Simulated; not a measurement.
Reactions of H₆O₂Si₃ (`[SiH3]O[Si]O[SiH3]`).

Computed with an electronic-structure code on PBE0-D4/def2-TZVP structures; ΔE is electronic, products minus reactants. CCSD(T)/CBS adds triple-zeta CCSD(T) − MP2 to the extrapolated MP2 energy (def2 sets, frozen cores). This one scheme is used for every species. Double bonds are as drawn, so ΔE can hold a change between cis and trans. Functionals use def2-TZVPP. B3LYP here is the variant with VWN-RPA as its local correlation; programs differ in this. Elements past krypton have def2 core potentials. For Br, In outer-core shells are correlated without core-valence functions, which leaves a few kJ/mol of doubt a bond. Scalar relativity is left out up to krypton. Each species was taken in one conformer, which may not be the lowest.

```tsv
reaction	B3LYP-D4 (kcal/mol)
`[SiH3]O[Si]O[SiH3]` + `O[SiH](F)[SiH3]` → `F[SiH]([SiH3])O[SiH3]` + `O[Si]O[SiH3]`	-2.1
`[SiH3]O[Si]O[SiH3]` + `OCO` → `O[Si]O[SiH3]` + `OCO[SiH3]`	5.0
`[SiH3]O[Si]O[SiH3]` + `O[Si](O)(O)F` → `O[Si](O)(F)O[SiH3]` + `O[Si]O[SiH3]`	-2.5
`[SiH3]O[Si]O[SiH3]` + `CO[SiH](O)Cl` → `CO[Si](O)([SiH3])Cl` + `O[Si]O[SiH3]`	23.2
`[SiH3]O[Si]O[SiH3]` + `N=CO` → `O/C=N/[SiH3]` + `O[Si]O[SiH3]`	11.3
`[SiH3]O[Si]O[SiH3]` + `OC(O)O` → `OC(O)O[SiH3]` + `O[Si]O[SiH3]`	2.5
`[SiH3]O[Si]O[SiH3]` + `O=CO` → `O[Si]O[SiH3]` + `O=CO[SiH3]`	4.5
`[SiH3]O[Si]O[SiH3]` + `N=C(N)O` → `N/C(O)=N\[SiH3]` + `O[Si]O[SiH3]`	6.6
`[SiH3]O[Si]O[SiH3]` + `N=C1C[SiH2]1` → `[SiH3]/N=C1\C[SiH2]1` + `O[Si]O[SiH3]`	14.1
`[SiH3]O[Si]O[SiH3]` + `[Br][InH][Br]` → `[SiH3]O[Si]Br` + `[SiH3][O][InH][Br]`	23.9
```

(1) Give the CCSD(T)/CBS values in the same order. (An estimate is asked.)

Largest T1 diagnostic: 0.016, for `O=CO`.

Results:

(1) The calculation gave: -2.0, 4.9, -2.4, 23.9, 11.4, 2.2, 3.6, 7.0, 14.5, 23.0 kcal/mol.

Wall-clock times of runs on species here (4 to 13 atoms): PBE0-D4/def2-TZVPP single point (23 runs), 0.85 to 5.5 s each on 2 to 4 threads, plus one NVIDIA H100 GPU for one of the runs; PBE0-D4/def2-TZVP vibrational analysis (17 runs), 23 s to 5 min each on 2 to 4 threads. They ran on various AMD EPYC, Arm Neoverse and Intel Xeon processors (where recorded). Some hosts and some GPUs were shared, so the times are rough. The program was a development build.
